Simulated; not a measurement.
Species: AlHIF, charge 0, singlet. AlHIF (SMILES [F][AlH][I]).
B3LYP-D3(BJ)/def2-TZVP minimum from the program:
```xyz
4

Al    -0.1544    -0.9508    -1.3075
F     -1.7293    -1.3170    -1.6257
H      0.9605    -1.5197    -2.2374
I      0.3134     0.4855     0.6390
```
Charge 0, spin multiplicity 1.

Quantity: atomisation energy (electronic, to ground-state atoms), in kJ/mol. Open shells are spin-unrestricted; no spin-orbit coupling. Cores are frozen in correlated methods (noble-gas shells, and filled d and f shells in the p block). Past Kr the def2 sets carry scalar-relativistic core potentials. CBS(X,Y): correlation extrapolated as X^-3, Hartree-Fock from the larger set. A bracket is a step between two methods taken in the basis named. Where a partner has so few electrons that a lower coupled-cluster level is exact, that level stands in. Spin-orbit terms, left out, reach several kcal/mol for Br and I, and more for heavier atoms.

CCSD(T)/CBS(def2-TZVPP,def2-QZVPP) + [CCSDT(Q) - CCSD(T)]/def2-TZVPP gives 1218.4 kJ/mol.

**Question.** What does PBE/def2-TZVPD give here, and how do the other levels compare?

**Answer.** PBE gives 1194.5 kJ/mol, 23.9 kJ/mol below it. Differences of the others: PBE0/def2-TZVPD -43.1; wB97M-V/def2-TZVPD -22.6; B2PLYP/def2-TZVPD -34.3; CCSD(T)/CBS(def2-TZVPP,def2-QZVPP) 0.1 kJ/mol.
